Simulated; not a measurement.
The numbers below are computed, except where a source is named.
Task: The mean radii <r> (bohr) of the occupied orbitals of an atom or ion are listed with their occupations. Code: a radial shooting solver on a logarithmic mesh with Libxc functionals. Model: scalar-relativistic Kohn-Sham, LB94 model potential, spin-unpolarised, spherical densities, finite nucleus; Fermi nuclear charge, rms radius of each element as measured or else 0.836 A^(1/3) + 0.57 fm.

orbital  occ.      <r>
1s          2  0.01455
2s          2  0.06111
2p          6  0.05630
3s          2   0.1576
3p          6   0.1608
3d         10   0.1460
4s          2   0.3442
4p          6   0.3689
4d         10   0.3841
4f         14   0.3865
5s          2   0.7287
5p          6   0.8231
5d         10   0.9894
6s          2    1.647
6p          6    2.049

Name the element and its charge.

Result: Z = 88, radium, charge +2: Ra2+ in [Rn]. The 1s radius gives Z: for a bare nucleus <r> = (2 gamma + 1)/(2Z) with gamma = sqrt(1 - (Z/c)^2), 0.01439 bohr for Z = 88, and screening makes it slightly larger (0.01455 here). The occupations add up to 86, and the charge is Z minus that.

The calculation behind this took 13 s (wall time) on one thread (processor not recorded).
